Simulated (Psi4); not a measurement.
C₂H₇AlF₂O₂, singlet, geometry from GFN2-xTB (such geometries of metal compounds can be far from the true shape), atoms displaced at random by about 0.08 Å a coordinate; Psi4 with HF/STO-3G, gradient.

Input for Psi4:
```
memory 2 GB

molecule {
0 1
Al    0.02426388    0.86746987    0.24233162
F     1.75441869    0.66993629    0.18788431
F    -0.57818963    0.82367130    1.91314843
O    -0.61375348    1.56389123   -1.06635305
H    -1.01314015    2.38815580   -1.26461110
C     0.33438599   -1.49624103   -1.29075034
O    -0.21250056   -0.90372001   -0.24217165
C    -1.10856733   -1.86040443    0.48841952
H    -0.36333856   -1.72484291   -2.13295184
H     1.02758323   -0.51257461   -1.78870803
H     1.08777559   -2.39179828   -1.26077006
H    -0.21202739   -2.82424483    0.65125422
H    -1.73527751   -2.37389841   -0.23751069
H    -1.39841245   -1.47419375    1.41330862
symmetry c1
no_reorient
no_com
}

set {
  basis sto-3g
}

gradient('scf')
print_variables()
```

What the program printed (banner, timings and long lists left out):

```
gradient() will perform analytic gradient computation.

   => Loading Basis Set <=

    Name: STO-3G
    Role: ORBITAL
    Keyword: BASIS

         ---------------------------------------------------------
                                   SCF
               by Justin Turney, Rob Parrish, Andy Simmonett
                          and Daniel G. A. Smith
                              RHF Reference
         ---------------------------------------------------------

  ==> Geometry <==

    Molecular point group: c1
    Full point group: C1

    Geometry (in Angstrom), charge = 0, multiplicity = 1:

       Center              X                  Y                   Z               Mass
    ------------   -----------------  -----------------  -----------------  -----------------
         AL           0.024263880000     0.867469870000     0.242331620000    26.981538530000
         F            1.754418690000     0.669936290000     0.187884310000    18.998403162730
         F           -0.578189630000     0.823671300000     1.913148430000    18.998403162730
         O           -0.613753480000     1.563891230000    -1.066353050000    15.994914619570
         H           -1.013140150000     2.388155800000    -1.264611100000     1.007825032230
         C            0.334385990000    -1.496241030000    -1.290750340000    12.000000000000
         O           -0.212500560000    -0.903720010000    -0.242171650000    15.994914619570
         C           -1.108567330000    -1.860404430000     0.488419520000    12.000000000000
         H           -0.363338560000    -1.724842910000    -2.132951840000     1.007825032230
         H            1.027583230000    -0.512574610000    -1.788708030000     1.007825032230
         H            1.087775590000    -2.391798280000    -1.260770060000     1.007825032230
         H           -0.212027390000    -2.824244830000     0.651254220000     1.007825032230
         H           -1.735277510000    -2.373898410000    -0.237510690000     1.007825032230
         H           -1.398412450000    -1.474193750000     1.413308620000     1.007825032230

  Running in c1 symmetry.

  Rotational constants: A =      0.07995  B =      0.05929  C =      0.04992 [cm^-1]
  Rotational constants: A =   2396.93016  B =   1777.59578  C =   1496.44244 [MHz]
  Nuclear repulsion =  423.354118652124043

  Charge       = 0
  Multiplicity = 1
  Electrons    = 66
  Nalpha       = 33
  Nbeta        = 33

  ==> Algorithm <==

  SCF Algorithm Type is DF.
  DIIS enabled.
  MOM disabled.
  Fractional occupation disabled.
  Guess Type is SAD.
  Energy threshold   = 1.00e-08
  Density threshold  = 1.00e-08
  Integral threshold = 1.00e-12

  ==> Primary Basis <==

  Basis Set: STO-3G
    Blend: STO-3G
    Number of shells: 30
    Number of basis functions: 46
    Number of Cartesian functions: 46
    Spherical Harmonics?: true
    Max angular momentum: 1

   => Loading Basis Set <=

    Name: (STO-3G AUX)
    Role: JKFIT
    Keyword: DF_BASIS_SCF

  ==> Integral Setup <==

  SCF_SUBTYPE=INCORE selected. In-core MEM_DF algorithm will be used.
  Using in-core AOs.

  ==> MemDFJK: Density-Fitted J/K Matrices <==

    J tasked:                   Yes
    K tasked:                   Yes
    wK tasked:                   No
    Algorithm:                 Core
    Schwarz Cutoff:           1E-12
    Mask sparsity (%):       2.5520
    Fitting Condition:        1E-10

   => Auxiliary Basis Set <=

  Basis Set: (STO-3G AUX)
    Blend: DEF2-UNIVERSAL-JKFIT
    Number of shells: 230
    Number of basis functions: 712
    Number of Cartesian functions: 845
    Spherical Harmonics?: true
    Max angular momentum: 4

  Minimum eigenvalue in the overlap matrix is 2.5240262811E-01.
  Reciprocal condition number of the overlap matrix is 1.0898736031E-01.
    Using symmetric orthogonalization.

  ==> Pre-Iterations <==

  SCF Guess: Superposition of Atomic Densities via on-the-fly atomic UHF (no occupation information).

   -------------------------
    Irrep   Nso     Nmo
   -------------------------
     A         46      46
   -------------------------
    Total      46      46
   -------------------------

  ==> Iterations <==

                           Total Energy        Delta E     RMS |[F,P]|

   @DF-RHF iter SAD:  -656.59645523357290   -6.56596e+02   0.00000e+00
   @DF-RHF iter   1:  -661.45521238522679   -4.85876e+00   1.05068e-02 DIIS/ADIIS
   @DF-RHF iter   2:  -661.65561077258803   -2.00398e-01   2.36124e-03 DIIS/ADIIS
   @DF-RHF iter   3:  -661.66440268591509   -8.79191e-03   5.71923e-04 DIIS/ADIIS
   @DF-RHF iter   4:  -661.66531298863720   -9.10303e-04   1.02134e-04 DIIS/ADIIS
   @DF-RHF iter   5:  -661.66534579820132   -3.28096e-05   2.22516e-05 DIIS
   @DF-RHF iter   6:  -661.66534745304375   -1.65484e-06   4.55201e-06 DIIS
   @DF-RHF iter   7:  -661.66534752270945   -6.96657e-08   1.16558e-06 DIIS
   @DF-RHF iter   8:  -661.66534752733276   -4.62330e-09   4.10839e-07 DIIS
   @DF-RHF iter   9:  -661.66534752798543   -6.52676e-10   8.22297e-08 DIIS
   @DF-RHF iter  10:  -661.66534752800794   -2.25100e-11   1.94451e-08 DIIS
   @DF-RHF iter  11:  -661.66534752800919   -1.25056e-12   5.14009e-09 DIIS
  Energy and wave function converged.

  ==> Post-Iterations <==

    Orbital Energies [Eh]
    ---------------------

    Doubly Occupied:

[...]
    Virtual:

[...]
      46A      0.939927

    Final Occupation by Irrep:
              A
    DOCC [    33 ]
    NA   [    33 ]
    NB   [    33 ]

  @DF-RHF Final Energy:  -661.66534752800919

   => Energetics <=

    Nuclear Repulsion Energy =            423.3541186521240434
    One-Electron Energy =               -1771.0536839799101472
    Two-Electron Energy =                 686.0342177997769113
    Total Energy =                       -661.6653475280091925

Computation Completed

Properties will be evaluated at   0.000000,   0.000000,   0.000000 [a0]

Properties computed using the SCF density matrix

 Multipole Moments:

 ------------------------------------------------------------------------------------
     Multipole            Electronic (a.u.)      Nuclear  (a.u.)        Total (a.u.)
 ------------------------------------------------------------------------------------

 L = 1.  Multiply by 2.5417464519 to convert [e a0] to [Debye]
 Dipole X            :          4.5722515           -5.5944692           -1.0222177
 Dipole Y            :         -3.1764315            1.7908493           -1.3855822
 Dipole Z            :         -4.6954552            4.0769600           -0.6184952
 Magnitude           :                                                    1.8295637

 ------------------------------------------------------------------------------------

         ------------------------------------------------------------
                                   SCF GRAD
                          Rob Parrish, Justin Turney,
                       Andy Simmonett, and Alex Sokolov
         ------------------------------------------------------------

  ==> Geometry <==

    Molecular point group: c1
    Full point group: C1

    Geometry (in Angstrom), charge = 0, multiplicity = 1:

       Center              X                  Y                   Z               Mass
    ------------   -----------------  -----------------  -----------------  -----------------
         AL           0.024263880000     0.867469870000     0.242331620000    26.981538530000
         F            1.754418690000     0.669936290000     0.187884310000    18.998403162730
         F           -0.578189630000     0.823671300000     1.913148430000    18.998403162730
         O           -0.613753480000     1.563891230000    -1.066353050000    15.994914619570
         H           -1.013140150000     2.388155800000    -1.264611100000     1.007825032230
         C            0.334385990000    -1.496241030000    -1.290750340000    12.000000000000
         O           -0.212500560000    -0.903720010000    -0.242171650000    15.994914619570
         C           -1.108567330000    -1.860404430000     0.488419520000    12.000000000000
         H           -0.363338560000    -1.724842910000    -2.132951840000     1.007825032230
         H            1.027583230000    -0.512574610000    -1.788708030000     1.007825032230
         H            1.087775590000    -2.391798280000    -1.260770060000     1.007825032230
         H           -0.212027390000    -2.824244830000     0.651254220000     1.007825032230
         H           -1.735277510000    -2.373898410000    -0.237510690000     1.007825032230
         H           -1.398412450000    -1.474193750000     1.413308620000     1.007825032230

  Nuclear repulsion =  423.354118652124043

  ==> Basis Set <==

  Basis Set: STO-3G
    Blend: STO-3G
    Number of shells: 30
    Number of basis functions: 46
    Number of Cartesian functions: 46
    Spherical Harmonics?: true
    Max angular momentum: 1

  ==> DFJKGrad: Density-Fitted SCF Gradients <==

    Gradient:                    1
    J tasked:                  Yes
    K tasked:                  Yes
    wK tasked:                  No
    Integrals threads:           1
    Schwarz Cutoff:          1E-12
    Fitting Condition:       1E-10

   => Auxiliary Basis Set <=

  Basis Set: (STO-3G AUX)
    Blend: DEF2-UNIVERSAL-JKFIT
    Number of shells: 230
    Number of basis functions: 712
    Number of Cartesian functions: 845
    Spherical Harmonics?: true
    Max angular momentum: 4

  -Total Gradient:
     Atom            X                  Y                   Z
    ------   -----------------  -----------------  -----------------
       1       -0.070372576064     0.014940068266    -0.102977844245
       2        0.073270854174    -0.016192991132    -0.002875594577
       3       -0.023437983077    -0.003411076687     0.089264419984
       4       -0.006303775807     0.038466194090     0.021011880699
       5        0.017846622149    -0.042853470975    -0.004997560790
       6       -0.152719714135    -0.038728470678     0.204493248649
       7        0.101929272735     0.008344464591    -0.125787282471
       8       -0.178998326927     0.108168985969     0.059632691381
       9        0.001010204069     0.001167373988    -0.022411822444
      10        0.052174464102     0.092319112832    -0.037814587930
      11        0.041123128604    -0.040682534787    -0.027904405861
      12        0.087284577467    -0.082383198764    -0.006781875225
      13        0.028371461221    -0.018384998638    -0.006660696448
      14        0.028821791488    -0.020769458073    -0.036190570724

  Variable Map:
  ----------------------------------------------------------------------------
[...]
  Array Variable Map:
  ----------------------------------------------------------------------------
[...]
[...]
```
